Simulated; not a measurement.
Isolated molecules relaxed with PBE0-D4/def2-TZVP; ΔE leaves out vibrations. CCSD(T)/CBS is the MP2 limit (def2-TZVPP, def2-QZVPP) plus CCSD(T) − MP2 in def2-TZVPP, frozen cores. This one scheme is used for every species. Functionals use def2-TZVPP. For Ge outer-core shells are correlated without core-valence functions, which leaves a few kJ/mol of doubt a bond. Scalar relativity is left out up to krypton. Each species was taken in one conformer, which may not be the lowest.

`[OH][Ge]1([F])[CH2][O]1` + NH₃ → `[NH2][Ge]1([OH])[CH2][O]1` + H–F  (ligand exchange at a Ge–F bond)

CCSD(T)/CBS gives +27.3 kJ/mol.

Another level gave +39.9 kJ/mol. Which?
A. B97M-V/def2-TZVPP
B. MP2/def2-TZVPP
C. r2SCAN-D4/def2-TZVPP
D. r2SCAN0-D4/def2-TZVPP

C. r2SCAN-D4 39.9, MP2/def2-TZVPP 27.8, r2SCAN0-D4 34.6, B97M-V 48.1 kJ/mol.

Largest T1 diagnostic among the species: 0.013.

At CCSD(T), def2-SVP lies +13.8 kJ/mol from the extrapolated value and def2-TZVPP +4.3 kJ/mol. From r2SCAN to r2SCAN0 (25 % exact exchange), in def2-TZVPP and without D4, ΔE moves by −5.2 kJ/mol. In def2-TZVPP, CCSD(T) changes the Hartree–Fock value by −12.4 kJ/mol (the triples alone add −0.7 kJ/mol) and MP2 changes it by −16.3 kJ/mol.

CCSD(T)/CBS has its own doubt, a few kJ/mol and more with outer-core shells, so smaller differences from it don't rank the levels.

Wall-clock times of runs on species here (2 to 10 atoms): PBE0-D4/def2-TZVPP single point (4 runs), 0.15 to 4.6 s each; PBE0-D4/def2-TZVP vibrational analysis (4 runs), 1.2 s to 3.7 min each. They ran on 2 to 4 threads of AMD EPYC 7R13 or AMD EPYC 9R45 (where recorded). Some hosts were shared, so the times are rough. The program was a development build.
